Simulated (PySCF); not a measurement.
Method: TPSSh-D3(BJ)/def2-TZVP // PBE-D3(BJ)/def2-SVP (PySCF 2.14.0). All species are isolated molecules in the gas phase. One relaxed conformer stands for a flexible species; it need not be the lowest. 

Reference species: [Au(CNH)(CH3)] (neutral, multiplicity 1).

```yaml
LUMO: -1.49 eV
HOMO: -6.16 eV
coordination_number: 2
charge on the central atom (Mulliken): 0.16 e
```

Changed species: [Au(H2O)(H)] (L = H2O, X = H; the reference has L = CNH, X = CH3).

### Question
Predict the effect on the LUMO, HOMO, coordination number and charge on the central atom (Mulliken).

### Answer
the LUMO rises by 0.26 eV, to -1.23 eV; the HOMO goes up by 0.04 eV, to -6.12 eV; the coordination number is nearly the same; the charge on the central atom (Mulliken) drops by 0.27 e, to -0.11 e.
